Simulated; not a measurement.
Results at the PBE0-D4/def2-TZVP geometry: HOMO–LUMO gap (PBE0/def2-TZVPP) 8.65 eV; ideal-gas entropy at 298 K and 1 bar (rigid rotor, harmonic PBE0-D4/def2-TZVP) 288 J/(mol·K); HOMO–LUMO gap (B3LYP/def2-TZVPP) 8.05 eV.

Each molecule was computed in one conformer, which needn't be the lowest.

Q: Which molecule gave them?
A. `NC(N)(F)F`
B. `NB1OCO1`
C. `NB(O)C=O`
D. `Cl[SiH]1C[Se]1`

A: B. The others give `Cl[SiH]1C[Se]1`: 6.21, 323, 5.73; `NB(O)C=O`: 5.45, 311, 4.97; `NC(N)(F)F`: 9.23, 292, 8.58.

B3LYP here is the variant with VWN-RPA as its local correlation; programs differ in this.

Wall-clock times of runs on species here: PBE0-D4/def2-TZVP vibrational analysis (4 runs), 53 s to 3 min each. They ran on 2 to 4 threads of various AMD EPYC and Arm Neoverse processors (where recorded). Some shared hosts; development build.
